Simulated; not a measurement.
`BCC(C)N` + `CC(F)Br` → `BC(F)Br` + `CCC(C)N`  (formal exchange of groups at a B–C bond)

Gas-phase electronic energies from the program, PBE0-D4/def2-TZVP geometries. CBS: MP2 limit from def2 TZ/QZ plus the TZ coupled-cluster correction, frozen cores. Functionals use def2-TZVPP. For Br outer-core shells are correlated without core-valence functions, which leaves a few kJ/mol of doubt a bond. Scalar relativity is left out up to krypton. Each species was taken in one conformer, which may not be the lowest. Close contacts that the SMILES don't draw, and that count in the energies: Br···B 2.28 Å in `BC(F)Br`.

```tsv
level	ΔE (eV)
ωB97M-V	0.00
CCSD/def2-TZVPP	0.04
```

(1) What does CCSD(T)/CBS give? (An estimate is asked.)

Largest T1 diagnostic among the species: 0.011.

Results:

(1) The program gave: 0.00 eV. The listed levels differ from it by 0.00, 0.04 eV.

From PBE to PBE0 (25 % exact exchange), in def2-TZVPP and without D4, ΔE moves by +0.08 eV. In def2-TZVPP, CCSD(T) changes the Hartree–Fock value by −0.27 eV (the triples alone add −0.06 eV) and MP2 changes it by −0.28 eV.

CCSD(T)/CBS has its own doubt, a few kJ/mol and more with outer-core shells, so smaller differences from it don't rank the levels.

Wall times of runs on species here (7 to 16 atoms): PBE0-D4/def2-TZVPP single point (4 runs), 3.4 to 3.8 s each; CCSD(T)/def2-TZVPP single point (4 runs), 1.7 to 17 min each. They ran on 2 to 4 threads of Arm Neoverse V1 or Intel Xeon Platinum 8375C (where recorded). Some hosts were shared, and the program was a development build.
